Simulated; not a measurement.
Reactions of `[SiH3]B1C[SiH]1[SiH3]`.

Program: an electronic-structure code. Geometries: PBE0-D4/def2-TZVP. ΔE: electronic, gas phase. CCSD(T)/CBS adds triple-zeta CCSD(T) − MP2 to the extrapolated MP2 energy (def2 sets, frozen cores). This one scheme is used for every species. Functionals use def2-TZVPP. B3LYP here is the variant with VWN-RPA as its local correlation; programs differ in this. For Mg outer-core shells are correlated without core-valence functions, which leaves a few kJ/mol of doubt a bond. One conformer a species, not always the lowest.

| reaction | B3LYP-D4 (eV) |
| --- | --- |
| `[SiH3]B1C[SiH]1[SiH3]` + `NCCS` → `NCC([SiH3])S` + `[SiH3]B1C[SiH2]1` | 0.19 |
| `[SiH3]B1C[SiH]1[SiH3]` + `O[SiH2]O[SiH2]F` → `O[SiH2]O[SiH2][SiH3]` + `F[SiH]1CB1[SiH3]` | 0.36 |
| `[SiH3]B1C[SiH]1[SiH3]` + `[OH][Al]([OH])[OH]` → `[OH][Al]([OH])[O][SiH3]` + `[SiH3][SiH]1BC1` | -1.08 |
| `[SiH3]B1C[SiH]1[SiH3]` + `CB(N)O` → `CB(N)O[SiH3]` + `[SiH3]B1C[SiH2]1` | -0.81 |
| `[SiH3]B1C[SiH]1[SiH3]` + `[AlH2][SH]` → `[AlH2][S][SiH3]` + `[SiH3][SiH]1BC1` | -0.56 |
| `[SiH3]B1C[SiH]1[SiH3]` + `C=C(C)F` → `F[SiH]1CB1[SiH3]` + `C=C(C)[SiH3]` | -1.73 |
| `[SiH3]B1C[SiH]1[SiH3]` + `[BH2][Al]([CH3])[CH3]` → `[CH3][Al]([CH3])[BH][SiH3]` + `[SiH3][SiH]1BC1` | 0.07 |
| `[SiH3]B1C[SiH]1[SiH3]` + `C[O][Mg][OH]` → `C[O][Mg][O][SiH3]` + `[SiH3][SiH]1BC1` | -1.21 |
| `[SiH3]B1C[SiH]1[SiH3]` + SiH₄ → disilane + `[SiH3]B1C[SiH2]1` | 0.12 |
| `[SiH3]B1C[SiH]1[SiH3]` + `C[SiH](N)O` → `C[SiH](N)O[SiH3]` + `[SiH3][SiH]1BC1` | -1.09 |

(1) Give the CCSD(T)/CBS values in the same order. (Estimate.)

Largest T1 diagnostic: 0.015, for `[SiH3]B1C[SiH]1[SiH3]`.

Results:

(1) The calculation gave: 0.17, 0.42, -1.06, -0.80, -0.58, -1.84, 0.08, -1.25, 0.12, -1.05 eV.

Wall times of runs on species here (5 to 15 atoms): PBE0-D4/def2-TZVPP single point (24 runs), 0.45 to 4.5 s each on 2 to 4 threads, plus one NVIDIA H100 GPU for one of the runs; CCSD(T)/def2-TZVPP single point (24 runs), 1 s to 13 min each on 2 to 4 threads, plus one NVIDIA H100 GPU for 4 of the runs. They ran on various AMD EPYC, Arm Neoverse and Intel Xeon processors (where recorded). Some hosts and some GPUs were shared, so the times are rough. The program was a development build.
